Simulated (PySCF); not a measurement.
Bonds: Rh1-Si2 2.445 Å, Rh1-C6 1.954 Å, Rh1-C8 1.937 Å, Rh1-C10 1.935 Å, Rh1-C12 1.935 Å, C6-O7 1.136 Å, C8-O9 1.140 Å, C10-O11 1.140 Å, C12-O13 1.140 Å. Si2 carries H3, H4, H5.

Geometry: PBE0-D3(BJ)/def2-SVP; GIAO absolute shieldings from PySCF, gas phase, scalar relativity only through the core potential, averaged over equivalent atoms.

At PBE0/pcSseg-1 (def2-TZVP on Rh) (215 basis functions, 56 s wall time on 1 thread of an Arm Neoverse V1, shared host):
```csv
atoms,σ (ppm)
Si2,406.1
H3/H4/H5,26.99
C6/C8/C10/C12,-27.4
O7/O9/O11/O13,-94.8
```

Question: Predict the values at B3LYP/pcSseg-1 (def2-TZVP on Rh) on the same geometry.

Answer: 
```json
{"atoms": "Si2", "σ at B3LYP/pcSseg-1 (def2-TZVP on Rh)": "388.1", "change": "-18.0"}
{"atoms": "H3/H4/H5", "σ at B3LYP/pcSseg-1 (def2-TZVP on Rh)": "27.17", "change": "+0.18"}
{"atoms": "C6/C8/C10/C12", "σ at B3LYP/pcSseg-1 (def2-TZVP on Rh)": "-32.2", "change": "-4.8"}
{"atoms": "O7/O9/O11/O13", "σ at B3LYP/pcSseg-1 (def2-TZVP on Rh)": "-96.2", "change": "-1.4"}
```

The largest change is at Si2 (silicon bonded to Rh, 3 H). Cost: 215 basis functions, 38 s wall time on 1 thread of an Arm Neoverse V1, shared host.

Rh is described by an effective core potential, so it has no shielding of its own here; spin–orbit effects on the atoms bonded to it, which can be large, are absent, and the values of these neighbours are rough. The averaged O atoms aren't alike in the static structure (σ from -110 to -90 ppm); the average presumes fast exchange among these sites.
